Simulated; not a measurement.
Reaction (substitution at a C–N bond): `BN([SiH3])CC=C` + `O=CO` → `C=CCOC=O` + `BN[SiH3]`

Isolated molecules relaxed with PBE0-D4/def2-TZVP; ΔE leaves out vibrations. CBS: MP2 limit from def2 TZ/QZ plus the TZ coupled-cluster correction, frozen cores. This one scheme is used for every species. DFT in def2-TZVPP. One conformer a species, not always the lowest.

| level | ΔE (eV) |
| --- | --- |
| PBE | 0.05 |
| PBE0 | 0.06 |
| HF/def2-TZVPP | -0.10 |
| CCSD/def2-TZVPP | 0.08 |

(1) What does CCSD(T)/CBS give? (An estimate is asked.)

Largest T1 diagnostic among the species: 0.016.

Answers

(1) Computed: +0.10 eV. The listed levels differ from it by -0.05, -0.04, -0.20, -0.02 eV.

In def2-TZVPP, CCSD(T) changes the Hartree–Fock value by +0.20 eV (the triples alone add +0.02 eV) and MP2 changes it by +0.26 eV. Leaving LDA and LC-ωPBE aside and taking each functional with its dispersion term where it has one, the values, not all of them listed here, spread over 0.14 eV, from B2PLYP to revPBE-D4. LDA lies +0.09 eV from PBE without D4.

CCSD(T)/CBS has its own doubt, a few kJ/mol and more with outer-core shells, so smaller differences from it don't rank the levels.

Wall times of runs on species here (5 to 16 atoms): revPBE-D4/def2-TZVPP single point (4 runs), 0.85 to 1.5 s each; PBE0-D4/def2-TZVP vibrational analysis (4 runs), 32 s to 2.8 min each. They ran on 2 to 4 threads of various AMD EPYC and Arm Neoverse processors (where recorded). Some hosts were shared with other jobs. The program was a development build.
